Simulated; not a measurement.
CH6BClSi can be A, `C[SiH2]BCl`, or B, `BC([SiH3])Cl`.

Calculated with an electronic-structure code (gas phase, PBE0-D4/def2-TZVP geometries, no zero-point term in ΔE). CCSD(T)/CBS adds triple-zeta CCSD(T) − MP2 to the extrapolated MP2 energy (def2 sets, frozen cores). DFT in def2-TZVPP. B3LYP here is the variant with VWN-RPA as its local correlation; programs differ in this. One conformer a species, not always the lowest.

A:

Z-matrix (Å, degrees):
```
C
Si 1 1.872
H 1 1.092 2 110.6
H 1 1.092 2 111.1 3 120.3
H 1 1.092 2 110.6 3 -119.4
B 2 2.017 1 113.6 3 59.7
H 2 1.494 1 110.7 3 -61.3
H 2 1.494 1 110.7 3 -179.2
Cl 6 1.744 2 120.7 1 -0.0
H 6 1.195 2 123.8 1 180.0
```

B:

Z-matrix (Å, degrees):
```
C
Si 1 1.915
Cl 1 1.790 2 106.1
B 1 1.529 2 105.8 3 -125.0
H 1 1.094 2 104.3 3 114.2
H 2 1.483 1 109.6 3 67.4
H 2 1.481 1 107.3 3 -52.4
H 2 1.486 1 109.5 3 -172.0
H 4 1.193 1 121.9 2 101.5
H 4 1.198 1 117.5 2 -73.8
```

(1) Which is lower in electronic energy at CCSD(T)/CBS, and by how much? (Best estimate.)

(2) Give E(B) − E(A) in kcal/mol with B3LYP-D4, HF/def2-TZVPP, CCSD/def2-TZVPP, LDA (SPW92), r2SCAN-D4, B3LYP, PBE-D4. (Best estimate.)

(3) Does the order hold for the free energy at 298.15 K (harmonic terms from PBE0-D4)? (An estimate is asked.)

Largest T1 diagnostic: 0.012.

Answers

(1) Computed: A, by 32.3 kcal/mol.

(2) Computed: B3LYP-D4 31.9, HF/def2-TZVPP 32.1, CCSD/def2-TZVPP 32.8, LDA (SPW92) 32.6, r2SCAN-D4 33.4, B3LYP 32.7, PBE-D4 33.2. None reverses the order clearly.

(3) Computed: Yes: G(B) − G(A) = +31.0 kcal/mol, for one conformer each. Modes under 60 cm⁻¹, often nearly free rotors, make the harmonic entropy too high.

The D4 term adds −0.8 kcal/mol with B3LYP and −0.3 kcal/mol with PBE0; it sums over pairs of atoms, weighted by their polarisabilities, and B3LYP, whose exchange is more repulsive, gets the larger term. Leaving LDA and LC-ωPBE aside and taking each functional with its dispersion term where it has one, the values, not all of them listed here, spread over 3.3 kcal/mol, from BLYP-D4 to B97M-V. LDA lies −1.1 kcal/mol from PBE without D4.

Wall times of runs on species here (10 atoms): BLYP-D4/def2-TZVPP single point (2 runs), 1.6 to 4.9 s each; LC-wPBE/def2-TZVPP single point (2 runs), 2.2 to 6.5 s each; r2SCAN-D4/def2-TZVPP single point (2 runs), 3.2 to 9 s each; B3LYP-D4/def2-TZVPP single point (2 runs), 3.8 to 13 s each; PBE0-D4/def2-TZVP relaxation (2 runs), 35 to 69 s each; PBE0-D4/def2-TZVP vibrational analysis (2 runs), 98 s to 4.4 min each. They ran on 2 threads of Intel Xeon Platinum 8259CL or Intel Xeon Platinum 8581C. The hosts were shared, so the times are rough. The program was a development build.
